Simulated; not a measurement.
The first iterations of a band of Cl$_{3}$HSn (5 atoms, charge 0, multiplicity 1).

Theory: UKS PBE-D4/def2-SVP.

```json
{
  "movable images": "7",
  "climbing image": "yes",
  "spring": "5.0 eV/Å²",
  "optimiser": "quadratic models (default)",
  "start path": "through a guess of the saddle point",
  "force threshold": "0.05 eV/Å",
  "iteration limit": "60",
  "end points": "relaxed"
}
```

Image 0:

```xyz
5
Properties=species:S:1:pos:R:3
Sn 0.620 1.233 0.314
Cl 1.230 -0.740 -1.152
H -0.740 -0.638 -1.050
Cl -1.856 -0.003 -0.574
Cl 0.746 0.147 2.461
```

Image 8:

```xyz
5
Properties=species:S:1:pos:R:3
Sn 0.366 1.319 0.381
Cl 1.051 -0.922 -1.354
H -0.292 -0.791 -1.163
Cl -1.797 0.231 -0.335
Cl 0.673 0.163 2.471
```

| iteration | highest image above the first end (eV) | largest band force component (eV/Å) |
| --- | --- | --- |
| 1 | 0.384 | 1.145 |
| 2 | 0.119 | 0.693 |
| 3 | 0.176 | 0.887 |

Problem. Does the band converge within its limit, and where does its top end?

Solution. It converged. It ended after 10 iterations with the highest image 0.031 eV above the first end. A vibrational analysis at the climbing image gives one clearly imaginary mode, 156i cm⁻¹: a first-order saddle point. The orbitals stay closed-shell, which can raise the energy where a bond breaks towards radicals; this wasn't checked here.

Run time: 2.4 min on 2 threads of Arm Neoverse V2, with other jobs on the host, peak memory 0.16 GiB.
